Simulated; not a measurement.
`[F][Hf]([F])([Cl])[Br]` + `F/C=C/Br` → `[F][Hf]([F])([Br])[Br]` + `F/C=C/Cl`  (formal exchange of groups at the Hf–Cl bond)

Program: an electronic-structure code. Geometries: PBE0-D4/def2-TZVP. ΔE: electronic, gas phase. CCSD(T)/CBS is the MP2 limit (def2-TZVPP, def2-QZVPP) plus CCSD(T) − MP2 in def2-TZVPP, frozen cores. Double bonds are as drawn, so ΔE can hold a change between cis and trans. Functionals use def2-TZVPP. B3LYP here is the variant with VWN-RPA as its local correlation; programs differ in this. HSE06 is defined as in plane-wave codes. def2 core potentials past Kr. For Br, Hf outer-core shells are correlated without core-valence functions, which leaves a few kJ/mol of doubt a bond. Scalar relativity is left out up to krypton.

`[F][Hf]([F])([Cl])[Br]`:

```xyz
5

F     0.822   -1.064    1.409
Hf    0.076    0.031    0.069
F     0.526    1.819    0.456
Cl    0.975   -0.560   -1.997
Br   -2.399   -0.225    0.064
```

`F/C=C/Br`:

Z-matrix (Å, degrees):
```
C
C 1 1.319
F 1 1.333 2 120.7
H 1 1.083 2 125.7 3 -180.0
Br 2 1.870 1 121.2 3 180.0
H 2 1.081 1 123.0 3 -0.0
```

`[F][Hf]([F])([Br])[Br]`:

```xyz
5

F    -0.818    1.108    1.389
Hf   -0.014   -0.024    0.117
F     0.534   -1.596    0.997
Br   -1.673   -0.599   -1.643
Br    1.971    1.110   -0.860
```

`F/C=C/Cl`:

```xyz
6

F    -0.371    1.092    1.402
C     0.124    0.628    0.255
C    -0.166   -0.591   -0.160
Cl    0.460   -1.205   -1.631
H     0.757    1.336   -0.266
H    -0.805   -1.261    0.399
```

```tsv
level	ΔE (kJ/mol)	difference from CCSD(T)/CBS
LDA (SPW92)	3.2	-3.1
BLYP-D4	9.3	3.0
B97M-V	10.2	3.9
PBE0-D4	5.0	-1.3
B3LYP-D4	7.5	1.2
r2SCANh-D4	5.6	-0.7
r2SCAN0-D4	4.9	-1.4
HSE06-D4	4.9	-1.4
BHLYP-D4	5.7	-0.6
CAM-B3LYP-D4	7.4	1.1
ωB97X-V	7.4	1.1
ωB97M-V	7.2	0.9
B2PLYP	7.4	1.1
PBE-QIDH	5.1	-1.2
PBE	6.2	-0.1
revPBE	7.0	0.7
BLYP	8.8	2.5
r2SCAN	6.1	-0.2
PBE0	4.9	-1.4
B3LYP	7.3	1.0
r2SCANh	5.6	-0.7
r2SCAN0	4.8	-1.5
HSE06	4.9	-1.4
BHLYP	5.9	-0.4
CAM-B3LYP	7.4	1.1
LC-ωPBE	6.6	0.3
RPA@PBE/def2-TZVPP	8.4	2.1
HF/def2-SVP	11.0	4.7
MP2/def2-SVP	5.6	-0.7
CCSD/def2-SVP	6.5	0.2
CCSD(T)/def2-SVP	6.6	0.3
HF/def2-TZVPP	4.6	-1.7
SCS-MP2/def2-TZVPP	8.7	2.4
CCSD/def2-TZVPP	7.8	1.5
CCSD(T)/def2-TZVPP	7.9	1.6
MP2/def2-QZVPP	7.2	0.9
SCS-MP2/def2-QZVPP	8.3	2.0
HF/CBS(def2)	4.9	-1.4
MP2/CBS(def2)	6.5	0.2
CCSD/CBS(def2)	6.2	-0.1
CCSD(T)/CBS	6.3	0
```

**Question.** What do rigid-rotor, harmonic-oscillator terms from PBE0-D4/def2-TZVP frequencies (298.15 K, 1 bar) make of the CCSD(T)/CBS value? (Estimate.)

**Answer.** The program gave: ΔZPE = +0.6 kJ/mol, ΔH = +7.0 kJ/mol, ΔS = -6 J/(mol·K), ΔG = +8.8 kJ/mol.

Largest T1 diagnostic among the species: 0.014.

Leaving LDA and LC-ωPBE aside and taking each functional with its dispersion term where it has one, the values spread over 5.4 kJ/mol, from r2SCAN0-D4 to B97M-V. LDA lies −3.0 kJ/mol from PBE without D4. In def2-TZVPP, CCSD(T) changes the Hartree–Fock value by +3.3 kJ/mol (the triples alone add +0.1 kJ/mol) and MP2 changes it by +3.5 kJ/mol.

CCSD(T)/CBS has its own doubt, a few kJ/mol and more with outer-core shells, so smaller differences from it don't rank the levels.

Wall times of runs on species here (5 to 6 atoms): HSE06-D4/def2-TZVPP single point, 2.1 s on 2 threads; LC-wPBE/def2-TZVPP single point (3 runs), 2.6 to 4.1 s each on 2 to 4 threads; B3LYP-D4/def2-TZVPP single point (4 runs), 2.3 to 6.5 s each on 2 to 4 threads; wB97X-V/def2-TZVPP single point (4 runs), 3.8 to 12 s each on 2 to 4 threads; MP2/def2-QZVPP single point (4 runs), 12 to 23 s each on 2 to 4 threads; PBE0-D4/def2-TZVP vibrational analysis (4 runs), 45 s to 2.4 min each on 2 to 4 threads. They ran on Arm Neoverse V1 or Intel Xeon Platinum 8259CL (where recorded). Some hosts were shared with other jobs. The program was a development build.
